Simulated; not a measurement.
One change: `CNB[SiH2]C` becomes `C[SiH2]BCCl`.

PBE0-D4/def2-TZVP geometries, multiplicity 1. Each molecule was computed in one conformer, which needn't be the lowest. `C[SiH2]BCCl` holds a close contact that its SMILES doesn't draw: Cl···B 2.17 Å.

```tsv
property	`CNB[SiH2]C`
LUMO energy (PBE/def2-TZVPP) / eV	-1.24
HOMO–LUMO gap (PBE0/def2-TZVPP) / eV	7.19
HOMO energy (PBE0/def2-TZVPP) / eV	-7.51
size of the dipole moment (ωB97M-V/def2-TZVPP) / D	2.76
HOMO–LUMO gap (ωB97M-V/def2-TZVPP) / eV	11.23
HOMO–LUMO gap (PBE/def2-TZVPP) / eV	5.04
```

Problem. What does the change do to each property? (Estimate.)

Solution. The program gave:
```csv
property,`C[SiH2]BCCl`,shift
LUMO energy (PBE/def2-TZVPP) / eV,-1.89,-0.65
HOMO–LUMO gap (PBE0/def2-TZVPP) / eV,6.83,-0.36
HOMO energy (PBE0/def2-TZVPP) / eV,-7.74,-0.23
size of the dipole moment (ωB97M-V/def2-TZVPP) / D,2.11,-0.65
HOMO–LUMO gap (ωB97M-V/def2-TZVPP) / eV,10.90,-0.33
HOMO–LUMO gap (PBE/def2-TZVPP) / eV,4.61,-0.43
```

With PBE0 the HOMO falls by 0.23 eV and the LUMO falls by 0.58 eV, so the gap narrows by about 0.35 eV. PBE moves the HOMO by -0.21 eV and ωB97M-V by -0.23 eV. Dipoles are sizes alone; their direction can turn.

Positive LUMOs are unbound, so they and the gaps depend on the basis.

Wall times of runs on species here (13 to 15 atoms): PBE0-D4/def2-TZVPP single point (2 runs), 2.7 to 4 s each; B97M-V/def2-TZVPP single point, 6.5 s; PBE0-D4/def2-TZVP relaxation (2 runs), 21 s to 1.7 min each; PBE0-D4/def2-TZVP vibrational analysis, 2.9 min. They ran on 4 threads of Arm Neoverse V1 or Intel Xeon Platinum 8581C. The hosts were shared, so the times are rough. The program was a development build.
